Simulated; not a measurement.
Reactions of C2H7ClO2Si, SMILES `CO[Si](C)(O)Cl`.

Program: an electronic-structure code. Geometries: PBE0-D4/def2-TZVP. ΔE: electronic, gas phase. CCSD(T)/CBS is the MP2 limit (def2-TZVPP, def2-QZVPP) plus CCSD(T) − MP2 in def2-TZVPP, frozen cores. This one scheme is used for every species. Functionals use def2-TZVPP. B3LYP here is the variant with VWN-RPA as its local correlation; programs differ in this. Triplets are unrestricted, without spin–orbit coupling. One conformer a species, not always the lowest.

```
                                                                     reaction  HF/CBS(def2) (kJ/mol)  ωB97X-V (kJ/mol)  B3LYP-D4 (kJ/mol)  ωB97M-V (kJ/mol)  CCSD(T)/CBS(def2) (kJ/mol)
                  `CO[Si](C)(O)Cl` + `N#CCC#N` → `C[Si](O)(Cl)C#N` + `COCC#N`                    120               113                116               115                         116
                         `CO[Si](C)(O)Cl` + `C#N` → `C[Si](O)(Cl)C#N` + CH₃OH                     81                76                 76                76                          76
                        `CO[Si](C)(O)Cl` → `[CH2]` (triplet) + `CO[SiH](O)Cl`                    337               501                484               496                         491
`CO[Si](C)(O)Cl` + `[CH2]1[CH2][AlH]1` → `C[SiH](O)Cl` + `CO[CH]1[CH2][AlH]1`                    209               195                195               200                         199
                                `CO[Si](C)(O)Cl` + H₂ → `C[SiH](O)Cl` + CH₃OH                     89               101                105               104                         103
                               `CO[Si](C)(O)Cl` + NH₃ → `CO[Si](C)(N)O` + HCl                     50                51                 51                51                          51
                             `CO[Si](C)(O)Cl` + H–F → `C[Si](O)(F)Cl` + CH₃OH                    -52               -42                -39               -41                         -37
                                  `CO[Si](C)(O)Cl` + H₂ → `CO[SiH](C)O` + HCl                     86               100                102               103                         101
                             `CO[Si](C)(O)Cl` + NH₃ → `C[Si](N)(O)Cl` + CH₃OH                     52                50                 51                50                          50
  `CO[Si](C)(O)Cl` + `O[SiH]([SiH3])S` → `C[Si](O)([SiH3])Cl` + `CO[SiH](O)S`                      8                 9                  9                 9                           9
```

Largest T1 diagnostic: 0.014, for `C#N`.

Wall-clock times of runs on species here (2 to 15 atoms): PBE0-D4/def2-TZVPP single point (22 runs), 0.05 to 13 s each on 2 to 4 threads, plus one NVIDIA H100 GPU for 3 of the runs; CCSD(T)/def2-QZVPP single point (8 runs), 0.15 to 87 s each on 2 threads, plus one NVIDIA H100 GPU for one of the runs; CCSD(T)/def2-TZVPP single point (22 runs), 0.1 s to 4.4 min each on 2 to 4 threads, plus one NVIDIA H100 GPU for 5 of the runs; PBE0-D4/def2-TZVP vibrational analysis (15 runs), 0.15 s to 5.5 min each on 2 to 4 threads. They ran on various AMD EPYC and Arm Neoverse processors (where recorded). Some hosts and some GPUs were shared, and the program was a development build.
